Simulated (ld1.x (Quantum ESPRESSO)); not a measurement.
lithium (Li) PAW: all-electron and pseudo phase curves

```
Element                 : lithium
Generator               : ld1.x (Quantum ESPRESSO) 7.5
Type                    : PAW
Functional              : PBE
Relativity              : non-relativistic
Frozen core             : none
Valence charge          : 3
Reference configuration : 1s2 2s1 2p0
Partial waves           : 1s (bound): rcut 1.25, rcutus 1.45 bohr; 2s (bound): rcut 1.25, rcutus 1.45 bohr; 2p (bound, empty): rcut 3.85, rcutus 4.50 bohr; 2p channel at 0.3 Ry: rcut 3.85, rcutus 4.50 bohr; 3d channel at 0.35 Ry: rcut 3.50, rcutus 3.85 bohr; 3d channel at 2 Ry: rcut 3.50, rcutus 3.85 bohr
Local potential         : all-electron potential smoothed inside 3.60 bohr (lloc = -2)
Core correction         : none
Augmentation charge     : PSQ, inside the norm-conserving radii
```

The phase is arctan(r·u′/u) with u = r·R(r), unwrapped; energies in Ry, scanned from -6 to 5 Ry. A pole is an energy at which the radial function vanishes at the test radius. The pseudo phase is shifted by a multiple of π to meet the all-electron one at the reference energy, and phase errors are pseudo minus all-electron; the curves can meet again beyond the range given. Levels narrower than the energy grid can be missing from the lists of poles.

Question: For each channel, where are the poles, and over which energies does the pseudopotential scatter like the atom?

Answer:

```json
{"channel": "s", "radius (bohr)": "4.93", "reference energy (Ry)": "-0.21", "poles, all-electron": "-0.01, 1.59, 4.14", "poles, pseudo": "-0.01, 1.64, 4.42", "unbroken range about the reference energy with phases within 0.05 rad": "below 0.6", "phase error 1 Ry above the reference energy (rad)": "+0.072"}
{"channel": "p", "radius (bohr)": "4.93", "reference energy (Ry)": "-0.08", "poles, all-electron": "0.17, 1.51, 3.73", "poles, pseudo": "0.17, 1.54, 4.23", "unbroken range about the reference energy with phases within 0.05 rad": "below 2.1", "phase error 1 Ry above the reference energy (rad)": "+0.009"}
{"channel": "d", "radius (bohr)": "4.93", "reference energy (Ry)": "0.35", "poles, all-electron": "0.88, 2.76", "poles, pseudo": "0.88, 2.77", "unbroken range about the reference energy with phases within 0.05 rad": "below 3.7", "phase error 1 Ry above the reference energy (rad)": "+0.000"}
```

Phases in the p channel:

```csv
E (Ry),all-electron,pseudo
-6.00,1.487,1.487
-5.74,1.485,1.485
-5.48,1.483,1.483
-5.22,1.481,1.481
-4.96,1.478,1.478
-4.70,1.476,1.476
-4.44,1.473,1.473
-4.18,1.470,1.470
-3.92,1.467,1.467
-3.66,1.463,1.463
-3.40,1.459,1.459
-3.14,1.454,1.454
-2.88,1.448,1.448
-2.62,1.442,1.442
-2.36,1.435,1.435
-2.10,1.426,1.426
-1.84,1.415,1.415
-1.58,1.402,1.402
-1.32,1.384,1.384
-1.06,1.359,1.359
-0.80,1.319,1.319
-0.54,1.243,1.243
-0.28,0.999,1.000
-0.02,-1.047,-1.047
0.24,-1.641,-1.641
0.50,-1.911,-1.911
0.76,-3.278,-3.263
1.02,-4.452,-4.445
1.28,-4.635,-4.629
1.54,-4.721,-4.712
1.80,-4.791,-4.775
2.06,-4.886,-4.846
2.32,-5.149,-4.972
2.58,-6.977,-5.449
2.84,-7.620,-7.239
3.10,-7.745,-7.624
3.36,-7.803,-7.731
3.62,-7.840,-7.784
3.88,-7.872,-7.819
4.14,-7.904,-7.845
4.40,-7.944,-7.869
4.66,-8.010,-7.892
4.92,-8.180,-7.920
```

The run behind this took 1.2 s on one thread (processor not recorded).
